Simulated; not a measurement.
A set of 12 reactions (redistribution), with CCSD(T)/CBS values in kJ/mol:

```
                                                                                                       reaction      ΔE
                              `[NH2][MgH]` + `[OH][Ga]([SH])[O][SiH3]` → `[NH2][Mg][O][SiH3]` + `[OH][GaH][SH]`   -91.3
            `NB(Cl)O[SiH3]` + `[NH]=[Ta]([NH2])([NH2])[Cl]` → `[SiH3]OB(Cl)Cl` + `[NH]=[Ta]([NH2])([NH2])[NH2]`   125.1
                                            `Cl[SiH2]C1BN1` + `CO[SiH](O)Cl` → `O[SiH](Cl)O[SiH2]Cl` + `CC1BN1`  -180.9
                                                `[OH][SnH2][SiH2]Cl` + `BCCl` → `[OH][SnH2][Cl]` + `BC[SiH2]Cl`  -172.4
                                    `[NH2][AlH][CH2][SiH3]` + `B[SiH2]Br` → `[NH2][AlH][Br]` + `B[SiH2]C[SiH3]`   -63.9
                                    `C[SiH]([SiH3])[SeH]` + `C[S][AlH2]` → `C[SiH]([SiH3])[S][AlH2]` + `C[SeH]`   -16.4
`C[Se][Ti]([OH])([F])[F]` + `[CH3][Ge]([OH])([F])[Cl]` → `C[Se][Ge]([CH3])([F])[Cl]` + `[OH][Ti]([OH])([F])[F]`   -33.1
                              `[F][SnH2][CH2]Cl` + `[BH2][GaH][SiH3]` → `[BH2][SnH2][CH2]Cl` + `[F][GaH][SiH3]`   -49.8
                                                  `C[Si](N)(O)Br` + `C=C[SiH3]` → `C=C[Si](C)(N)O` + `[SiH3]Br`    19.3
                                                     `NB[SiH2]O` + `N[CH2][SnH3]` → `N[BH][SnH3]` + `NC[SiH2]O`   -48.1
                                          `CC[SiH2]S` + `[AlH2][O][AlH2]` → `[AlH2][O][SiH2]S` + `C[CH2][AlH2]`    54.0
                                              `[F][GeH]` + `CN(C)[Si](O)(O)O` → `C[N](C)[Ge][F]` + `O[SiH](O)O`   -52.7
```

Computed with an electronic-structure code on PBE0-D4/def2-TZVP structures; ΔE is electronic, products minus reactants. CBS: MP2 limit from def2 TZ/QZ plus the TZ coupled-cluster correction, frozen cores. Functionals use def2-TZVPP. B3LYP here is the variant with VWN-RPA as its local correlation; programs differ in this. Elements past krypton have def2 core potentials. For Br, Ga, Ge, Mg, Se, Sn, Ta, Ti outer-core shells are correlated without core-valence functions, which leaves a few kJ/mol of doubt a bond. Scalar relativity is left out up to krypton. One conformer a species, not always the lowest. Close contacts that the SMILES don't draw, and that count in the energies: H···Al 1.96 Å in `C[SiH]([SiH3])[S][AlH2]`; Cl···B 2.10 Å in `[BH2][SnH2][CH2]Cl`.

**Question.** Give the mean, mean absolute and largest difference (level minus CCSD(T)/CBS, kJ/mol) for: r2SCAN-D4, PBE0-D4, B3LYP-D4, ωB97M-V, B2PLYP, PBE, r2SCAN, PBE0, HF/def2-TZVPP, MP2/def2-TZVPP, CCSD(T)/def2-TZVPP, HF/def2-QZVPP, MP2/def2-QZVPP, MP2/CBS(def2). (Best estimate.)

**Answer.** Computed: 
```csv
level,mean,mean absolute,largest
r2SCAN-D4,0.0,2.5,-6.2
PBE0-D4,1.5,5.1,8.8
B3LYP-D4,2.7,4.1,8.0
ωB97M-V,0.4,3.9,11.3
B2PLYP,1.8,2.3,5.4
PBE,2.4,6.1,17.5
r2SCAN,0.0,2.5,-5.2
PBE0,1.9,4.2,10.7
HF/def2-TZVPP,5.9,11.5,40.3
MP2/def2-TZVPP,-2.2,5.3,-17.2
CCSD(T)/def2-TZVPP,0.7,2.6,11.1
HF/def2-QZVPP,5.7,11.7,41.5
MP2/def2-QZVPP,-2.6,4.5,-13.5
MP2/CBS(def2),-2.9,4.6,-11.5
```

The largest T1 diagnostic in the set is 0.023, for `[OH][Ti]([OH])([F])[F]` (customary mark 0.02).

CCSD(T)/CBS is a level of theory with its own doubt, and the functionals carry their triple-zeta basis error, so these figures describe this set and don't rank the functionals.

Wall-clock times of runs on species here (3 to 16 atoms): PBE0-D4/def2-TZVPP single point (48 runs), 0.77 to 16 s each on 2 to 4 threads, plus one NVIDIA H100 GPU for 6 of the runs; r2SCAN-D4/def2-TZVPP single point (48 runs), 1.7 to 17 s each on 2 to 4 threads, plus one NVIDIA H100 GPU for 6 of the runs; wB97M-V/def2-TZVPP single point (48 runs), 3.5 to 29 s each on 2 to 4 threads, plus one NVIDIA H100 GPU for 6 of the runs; MP2/def2-QZVPP single point (45 runs), 3.2 to 42 s each on 2 to 4 threads, plus one NVIDIA H100 GPU for 9 of the runs; CCSD(T)/def2-TZVPP single point (48 runs), 3.1 s to 17 min each on 2 to 4 threads, plus one NVIDIA H100 GPU for 11 of the runs; PBE0-D4/def2-TZVP vibrational analysis (37 runs), 13 s to 3.2 min each on 2 to 4 threads, plus one NVIDIA H100 GPU for 4 of the runs. They ran on various AMD EPYC, Arm Neoverse and Intel Xeon processors (where recorded). Some hosts and some GPUs were shared, and the program was a development build.
